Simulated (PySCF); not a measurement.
**Correlation energy of Rn (radon, neutral)**

[Xe] 4f14 5d10 6s2 6p5 7s1, high-spin 3P determinant (an excited configuration). All numbers are calculated (PySCF 2.14, the spin-free X2C one-electron Hamiltonian (Gaussian nucleus), in aug-cc-pVTZ-DK3). Frozen: [Xe] 4f14 5d10; 8 electrons correlated.

```tsv
level	correlation energy (mhartree)
CCSD	-134.82
(T)	-4.76
CCSD(T)	-139.58
```

Diagnostics: T1 = 0.0099, D1 = 0.0318, largest double amplitude 0.056.

Spin-orbit coupling, absent here, splits the open shell strongly. The outer electron is Rydberg-like, and this basis confines it to a smaller radius and binds it less than a complete one would.

Cost of the coupled-cluster step: roughly 2.5 core-seconds, for 8 correlated electrons.
